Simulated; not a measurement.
[Cu(CN)2]- (CuC₂N₂⁻), relaxed as a singlet with RKS r2SCAN-D4/def2-SVPD, starting from the GFN2-xTB geometry. Force threshold 0.02 eV/Å.

Start:

```xyz
5

Cu   -0.0007   -0.0078   -0.0016
C     1.6086   -0.2548    0.9175
N     2.6122   -0.3973    1.4831
C    -1.6098    0.2485   -0.9166
N    -2.6103    0.4114   -1.4824
```

| step | energy (eV) | largest force component (eV/Å) | SCF passes |
| --- | --- | --- | --- |
| 1 | -49684.3547 | 1.534 | 19 |
| 2 | -49684.3721 | 0.058 | 21 |
| 3 | -49684.3724 | 0.024 | 23 |
| 4 | -49684.3725 | 0.009 | 22 |

Force components are those of the run's own axes.

End:

```tsv
atom	x (Å)	y (Å)	z (Å)
Cu1	0.000	-0.004	0.000
C2	1.603	-0.252	0.913
N3	2.615	-0.402	1.486
C4	-1.604	0.248	-0.913
N5	-2.614	0.409	-1.485
```

By distances, no bond broke or formed. The bond that changes most is C2–N3, from 1.16 to 1.17 Å (atoms count from 1).

No frequencies were taken in this run, so the end may be a saddle point.

Run time 5.5 s (4 threads of Arm Neoverse V2 on a shared host).
